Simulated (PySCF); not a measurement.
Al2(mu-Me)2(OH)4 (C2H10Al2O4), SMILES [Al]([CH3])([OH])[OH].[OH][Al]([CH3])[OH] (of the two monomers; the molecule is their bridged dimer), neutral, multiplicity 1. Atoms are numbered in the order given.

```xyz
18

Al     1.2784    -0.0021     0.0061
Al    -1.2784     0.0021     0.0061
C     -0.0004     1.6725    -0.0679
H      0.8684     2.1154     0.4541
H     -0.8358     2.1246     0.4989
H     -0.0354     2.0664    -1.0939
O      2.0917     0.1775     1.5112
H      2.7944    -0.4051     1.8120
O      2.1365    -0.1563    -1.4741
H      2.9670     0.2978    -1.6408
C      0.0004    -1.6725    -0.0679
H     -0.8684    -2.1154     0.4541
H      0.8358    -2.1246     0.4989
H      0.0354    -2.0664    -1.0939
O     -2.0917    -0.1775     1.5112
H     -2.7944     0.4051     1.8120
O     -2.1365     0.1563    -1.4741
H     -2.9670    -0.2978    -1.6408
```

Geometry: B3LYP-D3(BJ)/def2-SVP. The isomer is the one that the SMILES or the coordinates give; other isomers of the formula were not compared. The values are those of a single conformer.

Method: TDA-B3LYP/def2-SVPD in PySCF.

Vertical excitations. Isolated molecule, no solvent. State labels are in the subgroup C2.

Question: Estimate the UV-visible absorptions. (Estimate from the structure and the level; the computed values follow.)

Answer: 
```tsv
state	symmetry	energy (eV)	λ (nm)	f	main pairs
S1	B	6.67	186	0.098	HOMO→LUMO 93 %
S2	A	6.83	181	0.056	HOMO−1→LUMO 77 %, HOMO→LUMO+1 14 %
S3	B	6.90	180	0.034	HOMO−2→LUMO 79 %
S4	A	6.96	178	0.000	HOMO−3→LUMO 79 %
S5	B	7.02	177	0.039	HOMO−4→LUMO 75 %, HOMO−3→LUMO+1 12 %
S6	A	7.19	173	0.007	HOMO→LUMO+1 66 %, HOMO−5→LUMO 12 %, HOMO−1→LUMO 11 %
T1	B	6.45	192	0	HOMO→LUMO 78 %
T2	A	6.56	189	0	HOMO−1→LUMO 66 %, HOMO→LUMO+1 15 %, HOMO−2→LUMO+1 11 %
```
Triplets are in the Tamm–Dancoff approximation.
